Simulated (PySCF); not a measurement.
# C3H12SSiTi: core ionisation energies

Species: (Me)3Ti-S-SiH3, C3H12SSiTi (singlet state).
Geometry (PBE0-D3(BJ)/def2-SVP, Å), atoms numbered from 1 in this order:
```xyz
18
C3H12SSiTi angstrom
Ti     0.1829    0.1055    0.4725
C      1.0688   -1.5247   -0.3970
C      1.1755    0.4826    2.2130
C      0.5307    1.7437   -0.7063
S     -2.0536   -0.1471    0.9593
Si    -2.5652   -0.6589   -1.0506
H      1.2190   -1.3359   -1.4738
H      2.0517   -1.6718    0.0853
H      0.4606   -2.4351   -0.2648
H      2.1863    0.8645    1.9883
H      1.2522   -0.4528    2.7934
H      0.6155    1.2344    2.7946
H      0.3268    2.6484   -0.1077
H     -0.0873    1.7656   -1.6178
H      1.5987    1.7291   -0.9887
H     -1.3442   -0.5665   -1.9154
H     -3.0882   -2.0541   -1.1248
H     -3.5865    0.2898   -1.5818
```

Method: delta-SCF UKS SCAN, pcX-2 on the ionised atom (unc-x2c-TZVPall on a metal), pcseg-1 elsewhere, spin-free X2C (PySCF). Binding energies are ΔSCF values: E(core-ionised, relaxed orbitals) − E(ground state) at a fixed geometry, referred to the vacuum level.

Question: Give the core binding energies atom by atom.

Answer: 
```tsv
atom(s)	bonded to	level	binding energy (eV)	2p1/2 (eV)	count
S5	Si and Ti	S 1s	2475.79	–	1
Si6	S and 3 H	Si 1s	1846.99	–	1
Ti1	S and 3 C	Ti 2p3/2	461.66	467.38	1
C2/C3/C4	3 H and Ti	C 1s	289.26	–	3
S5	Si and Ti	S 2p3/2	168.02	169.25	1
Si6	S and 3 H	Si 2p3/2	107.17	107.79	1
```

Question: What is the longest wavelength that can ionise S 1s of S5 vertically?

Answer: λ = hc/E = 12398.42 eV Å / 2475.79 eV = 5.008 Å.

One atom of each set of topologically equivalent atoms was ionised and stands for the set; in this conformer not all members are related by symmetry, and their own values weren't computed. The unrestricted hole states depart most from a pure doublet (⟨S²⟩ = 0.75; over 0.85 named) for Ti 2p3/2 of Ti1 (0.91), which makes this value less certain. The 2p values aren't plain energy differences: one relaxed spin-free 2p hole is combined with a matrix within the shell (ground-state 2p orbital-energy differences and spin–orbit coupling). 2p3/2, the mean of its two sublevels, lies a third of the splitting below the shell's mean and 2p1/2 two thirds above it; the statistical areas are 2:1. 2p1/2 minus 2p3/2 (ligand field included): Ti 5.72 eV, S 1.23 eV, Si 0.62 eV. Satellites of the metal's 2p lines aren't described. Geometry: PBE0-D3(BJ)/def2-SVP; no solvent, vibrations or thermal averaging. Metal 2p energies of this one-determinant scheme are less reliable than its 1s energies.

Timing: the PySCF run behind this (18 atoms in its input) took 2 min on one thread of Arm Neoverse V1, with a peak memory of 0.88 GiB. The host was shared, so the time is rough.
